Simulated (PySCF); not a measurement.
# NoSCl: one-bond stretch

These are results of UPBE0 in PySCF with No Stuttgart RSC 1997 with ECP60, S def2-SVP, Cl def2-SVP; scalar-relativistic core potentials, no spin–orbit coupling; density-fitted integrals, not measurements.

Rigid scan from the doublet minimum (No–Cl 2.507 Å, No–S 2.621 Å; Cl–No–S 122.7°). Coordinate: the bond from No to the last atom (Cl) scaled, the rest fixed. Energies in kJ/mol from the minimum.

```
scale of one bond  E (kJ/mol)  dipole size (D)  ⟨S²⟩
             0.92        25.0             5.83  0.75
             0.96         5.5             5.97  0.75
             1.00         0.0             6.15  0.75
             1.05         6.5             6.43  0.75
             1.12        30.8             6.89  0.75
             1.20        69.3             7.48  0.75
             1.35       148.5             8.65  0.75
             1.55       240.8                –  0.76
             1.80       306.0                –  0.76
             2.20       341.0                –  0.76
```

With open d or f shells other occupations or spin states may lie lower. The pruned grid is coarse for the open f shell: energies are uncertain by about 2 kJ/mol and soft modes are noisy. Spin–orbit coupling, left out here, can matter for elements this heavy.

Time and hardware: the PySCF run behind this (3 atoms in its input) took 2 min on 2 threads (processor not recorded).
